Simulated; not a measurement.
Geometry optimisation, DFT PBEsol, scalar-relativistic, plane waves, PAW.

Input:

```yaml
accuracy: low
crystal:
  lattice:
    - [6.92, 0.0, 0.0]
    - [5.19, 8.989344, 0.0]
    - [0.0, 0.0, 16.53254]
  atoms:
    - { symbol: Tl, position: [0.0, 0.0, 0.0604868] }
    - { symbol: Tl, position: [0.5, 0.0, 0.0604868] }
    - { symbol: Tl, position: [0.0, 0.3333333, 0.0604868] }
    - { symbol: Tl, position: [0.5, 0.3333333, 0.0604868] }
    - { symbol: Tl, position: [0.0, 0.6666667, 0.0604868] }
    - { symbol: Tl, position: [0.5, 0.6666667, 0.0604868] }
    - { symbol: Tl, position: [-0.1666667, 0.2222222, 0.2278095] }
    - { symbol: Tl, position: [0.3333333, 0.2222222, 0.2278095] }
    - { symbol: Tl, position: [-0.1666667, 0.5555556, 0.2278095] }
    - { symbol: Tl, position: [0.3333333, 0.5555556, 0.2278095] }
    - { symbol: Tl, position: [-0.1666667, 0.8888889, 0.2278095] }
    - { symbol: Tl, position: [0.3333333, 0.8888889, 0.2278095] }
    - { symbol: Tl, position: [0.0, 0.0, 0.3951323] }
    - { symbol: Tl, position: [0.5, 0.0, 0.3951323] }
    - { symbol: Tl, position: [0.0, 0.3333333, 0.3951323] }
    - { symbol: Tl, position: [0.5, 0.3333333, 0.3951323] }
    - { symbol: Tl, position: [0.0, 0.6666667, 0.3951323] }
    - { symbol: Tl, position: [0.5, 0.6666667, 0.3951323] }
    - { symbol: Tl, position: [0.6692796, 0.4434405, 0.528808] }
basis:
  ecutwfc: 420.0
kpoints:
  mp_grid: { grid: [3, 2, 1] }
hamiltonian:
  xc: pbesol
scf:
  occupations: { method: fermi_dirac, width: 0.1 }
  lower_state_search: "off"
relax:
  f_tol: 0.08
  max_steps: 25
  adjacent_minimum: "off"
  constraints: [{ sites: [0, 1, 2, 3, 4, 5] }]
```

Run as:

```bash
$ dft run input.yaml --threads 4 --pin off --max-ram 10240MiB --backend cpu --events-out ev --progress --plain --runs-dir out
```

Where does it end, and by what steps?

The forces met the threshold. The threshold is loose, so the end isn't yet a minimum. The force dipped under the threshold on the way, but the program's further checks kept it going. Limits of this set-up: coarse k mesh, thin slab, slab without dipole correction, low accuracy level. After 4 steps the energy has fallen by 0.283 eV; Tl18 moved furthest, 0.36 Å.

| step | energy less start (eV) | largest force component (eV/Å) | accepted |
| --- | --- | --- | --- |
| 0 | 0.0000 | 0.855 | yes |
| 1 | -0.2509 | 0.130 | yes |
| 2 | -0.2720 | 0.039 | yes |
| 3 | -0.2766 | 0.028 | yes |
| 4 | -0.2826 | 0.028 | yes |

```xyz
19
Lattice="6.9200 0.0000 0.0000 5.1900 8.9893 0.0000 0.0000 0.0000 16.5325" Properties=species:S:1:pos:R:3
Tl 0.000 0.000 1.000
Tl 3.460 0.000 1.000
Tl 1.730 2.996 1.000
Tl 5.190 2.996 1.000
Tl 3.460 5.993 1.000
Tl 6.920 5.993 1.000
Tl -0.020 1.994 3.680
Tl 3.470 1.997 3.635
Tl 1.747 5.019 3.703
Tl 5.152 4.985 3.729
Tl 3.501 7.942 3.695
Tl 6.920 8.018 3.622
Tl -0.015 0.048 6.380
Tl 3.500 -0.038 6.316
Tl 1.811 2.906 6.245
Tl 5.080 2.914 6.322
Tl 3.433 5.937 6.517
Tl 6.885 6.207 6.245
Tl 6.944 4.117 8.577
```

Whether the end is a true minimum wasn't checked by a vibrational analysis.

The run took 2.4 min on 4 threads of Arm Neoverse N1, on a shared host, peak memory 2.3 GiB.
